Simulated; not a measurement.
Reactions of C2H7BrGaN (`C[N](C)[GaH][Br]`).

Gas-phase electronic energies from the program, PBE0-D4/def2-TZVP geometries. CCSD(T)/CBS is the MP2 limit (def2-TZVPP, def2-QZVPP) plus CCSD(T) − MP2 in def2-TZVPP, frozen cores. This one scheme is used for every species, atoms too. Open shells (•) are unrestricted, without spin–orbit coupling. Spin–orbit coupling would lower the free atoms: a little for C; clearly for Br, Ga. For Br, Ga, Mg outer-core shells are correlated without core-valence functions, so the limit isn't a true one: a few kJ/mol of doubt a bond, and 10 to 20 or more in all where bonds break to atoms. Scalar relativity is left out up to krypton. One conformer a species, not always the lowest.

Q: Order these by ΔE at CCSD(T)/CBS, lowest first. (Estimate.)
A. `C[N](C)[GaH][Br]` + `NBBr` → `[Br][GaH][Br]` + `CN(C)BN`
B. `C[N](C)[GaH][Br]` + H₂ → `[GaH2][Br]` + `CNC`
C. `C[N](C)[GaH][Br]` + H–F → `[F][GaH][Br]` + `CNC`
D. `C[N](C)[GaH][Br]` + `[SH][Mg][Cl]` → `[Cl][GaH][Br]` + `C[N](C)[Mg][SH]`
E. `C[N](C)[GaH][Br]` → Br• + 2 C• + Ga• + 7 H• + N•
F. `C[N](C)[GaH][Br]` + HBr → `[Br][GaH][Br]` + `CNC`
G. `C[N](C)[GaH][Br]` + `OCO[SiH3]` → `[SiH3][O][GaH][Br]` + `CN(C)CO`
H. `C[N](C)[GaH][Br]` → Br• + `C[N](C)[GaH]`•

A: A (-20.6 kcal/mol), F (-17.0 kcal/mol), G (-13.3 kcal/mol), C (-5.8 kcal/mol), B (+10.1 kcal/mol), D (+22.0 kcal/mol), H (+103.5 kcal/mol), E (+985.7 kcal/mol).

Largest T1 diagnostic: 0.016, for `C[N](C)[GaH]`•.

Wall-clock times of runs on species here (2 to 14 atoms): CCSD(T)/def2-QZVPP single point (3 runs), 0.15 to 6.5 s each on 2 threads; PBE0-D4/def2-TZVP vibrational analysis (15 runs), 0.15 s to 3.4 min each on 2 to 4 threads. They ran on various AMD EPYC, Arm Neoverse and Intel Xeon processors (where recorded). Some hosts were shared, and the program was a development build.
